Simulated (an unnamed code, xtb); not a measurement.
# Ranking isomers of C2H8N2OSi2

4 gas-phase structures of C2H8N2OSi2, from a drawn sample of its isomers (lower ones may exist). Each was relaxed with GFN2-xTB; where two conformers were screened, the lower at r2SCAN-D4/def2-SVP is listed:

A. `N#CC[SiH2]O[SiH2]N`, a singlet
B. `C[Si@](N)(C#N)O[SiH3]`, a singlet
C. `O=CN1[SiH2]CN[SiH2]1`, a singlet
D. `CC(=O)N1[SiH2]N[SiH2]1`, a singlet

Q: Estimate their order in r2SCAN-D4/def2-SVP energy at these geometries, lowest first.

A: Calculated order at r2SCAN-D4/def2-SVP: B (0.0), D (11.0), A (13.5), C (27.7) kcal/mol.

Energies above the lowest of each column, in kcal/mol; the last columns are at PBE0-D3(BJ)/def2-SVP geometries and were run for some of them only (a dash: not run or not comparable):

| structure | GFN2-xTB | HF/STO-3G | r2SCAN-D4/def2-SVP | PBE0-D3(BJ)/def2-SVP | CCSD(T)/def2-SVP + ΔMP2/def2-TZVPP |
| --- | --- | --- | --- | --- | --- |
| B | 20.3 | 0.0 | 0.0 | 0.0 | 0.0 |
| D | 0.0 | 13.6 | 11.0 | 7.1 | 26.2 |
| A | 3.6 | 23.2 | 13.5 | 9.1 | 13.1 |
| C | 12.7 | 13.2 | 27.7 | – | – |

CCSD(T)/def2-SVP + ΔMP2/def2-TZVPP puts B lowest of those it was run on; GFN2-xTB picks D. CCSD(T)/def2-SVP + ΔMP2/def2-TZVPP orders those it was run on as B (0.0), A (13.1), D (26.2) kcal/mol. Flexible structures stand in one conformer each, not always the lowest. B keeps a small imaginary mode. Frequencies (GFN2-xTB) were run for A, B, D alone. The ΔMP2 step shifts differences by up to 6.5 kcal/mol, which makes them less sure. ΔMP2 is the change of the MP2 energy from the smaller to the larger basis.

Over these structures GFN2-xTB departs from r2SCAN-D4/def2-SVP by 12.1 kcal/mol on average once a common shift is removed. The r2SCAN-D4/def2-SVP energy: about 2.7 s on a shared host (unnamed code).

Hardware used for the timed runs behind this: 4 threads of Arm Neoverse V1. The machines were shared, and the unnamed code was a development build.
